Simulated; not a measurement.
Reaction (formal exchange of groups at the Se–Sn bond): `[SeH][SnH3]` + `CO[SiH](Cl)Cl` → `CO[Si](Cl)(Cl)[SeH]` + `[SnH4]`

Gas-phase electronic energies from the program, PBE0-D4/def2-TZVP geometries. CCSD(T)/CBS is the MP2 limit (def2-TZVPP, def2-QZVPP) plus CCSD(T) − MP2 in def2-TZVPP, frozen cores. DFT in def2-TZVPP. B3LYP here is the variant with VWN-RPA as its local correlation; programs differ in this. Elements past krypton have def2 core potentials. For Se, Sn outer-core shells are correlated without core-valence functions, which leaves a few kJ/mol of doubt a bond. Scalar relativity is left out up to krypton. Each species was taken in one conformer, which may not be the lowest.

```csv
level,ΔE (kJ/mol)
r2SCAN-D4,18.6
B3LYP-D4,21.0
SCS-MP2/def2-TZVPP,22.2
CCSD/def2-TZVPP,21.7
CCSD(T)/def2-TZVPP,18.8
HF/def2-QZVPP,41.5
HF/CBS(def2),41.7
MP2/CBS(def2),23.9
```

What does CCSD(T)/CBS give? (Best estimate.)

Computed: +25.0 kJ/mol. The listed levels differ from it by -6.4, -4.0, -2.8, -3.3, -6.2, 16.5, 16.7, -1.1 kJ/mol.

Largest T1 diagnostic among the species: 0.013.

In def2-TZVPP, CCSD(T) changes the Hartree–Fock value by −21.3 kJ/mol (the triples alone add −2.9 kJ/mol) and MP2 changes it by −22.4 kJ/mol. The D4 term adds −10.0 kJ/mol with B3LYP and −5.4 kJ/mol with PBE0; it sums over pairs of atoms, weighted by their polarisabilities, and B3LYP, whose exchange is more repulsive, gets the larger term.

CCSD(T)/CBS has its own doubt, a few kJ/mol and more with outer-core shells, so smaller differences from it don't rank the levels.

Wall times of runs on species here (5 to 10 atoms): PBE0-D4/def2-TZVPP single point (4 runs), 0.6 to 5.5 s each on 2 to 4 threads, plus one NVIDIA H100 GPU for one of the runs; PBE0-D4/def2-TZVP vibrational analysis (3 runs), 22 s to 2.3 min each on 2 to 4 threads. They ran on AMD EPYC 7R13 or Arm Neoverse V1 (where recorded). Some hosts and some GPUs were shared, so the times are rough. The program was a development build.
